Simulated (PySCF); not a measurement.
H3Cl2OSiTi (SMILES [SiH3][O][Ti+]([Cl])[Cl]), charge +1, singlet, at a GFN2-xTB geometry (such geometries of metal compounds can be far from the true shape) (the multiplicity is a formal guess). Base run: TPSS/STO-3G in PySCF.

Here is a job for PySCF.
```python
from pyscf import gto, scf, dft

mol = gto.Mole()
mol.atom = '''
    Ti   -0.37754419    0.51301646    0.66708563
    Cl   -0.20566171   -1.44874539    1.45970201
    Cl    1.66186389    1.08867110    0.54090390
    O    -0.88421066    0.31736393   -0.90706824
    Si   -0.56543591   -0.42665482   -2.38931337
    H    -0.28766120    0.69529194   -3.29376220
    H    -1.79420170   -1.17020442   -2.68516088
    H     0.62218578   -1.25593064   -2.00032839
'''
mol.basis = 'sto-3g'
mol.charge = 1
mol.verbose = 4
mol.build()

mf = dft.RKS(mol)
mf.xc = 'tpss'
mf.kernel()
```

Each row names what was changed in the base input (with any setting that the change needs).

```
change                                                           ΔE vs base (eV)  <S^2>  SCF cycles        outcome
---------------------------------------------------------------  ---------------  -----  ----------  -------------
base                                                                        0.00  0.000          11      converged
charge = 0; multiplicity = 2                                               -4.42  0.753          10      converged
reference = unrestricted                                                    0.00  0.000          11      converged
charge = 1; multiplicity = 5                                                   -      -          50  not converged
charge = 2; multiplicity = 2                                               14.20  0.755          15      converged
charge = 1; multiplicity = 3; reference = restricted open-shell             4.05  2.000          23      converged
charge = 1; multiplicity = 3                                                4.03  2.004          14      converged
charge = 2; multiplicity = 2; reference = restricted open-shell                -      -          50  not converged
charge = 2; multiplicity = 4                                                   -      -          50  not converged
charge = 3; multiplicity = 1                                                   -      -          50  not converged
```

Open shells are given as the SCF converged; they aren't shown to be the lowest states, and a large step between rows can be another state.

All states are at the same geometry, so the differences are vertical. Another spin state of an ion may lie lower. Anions depend strongly on diffuse functions, and one that lies above the neutral species isn't bound at this level. A row whose <S^2> is well above S(S+1) is a mixture of spin states.
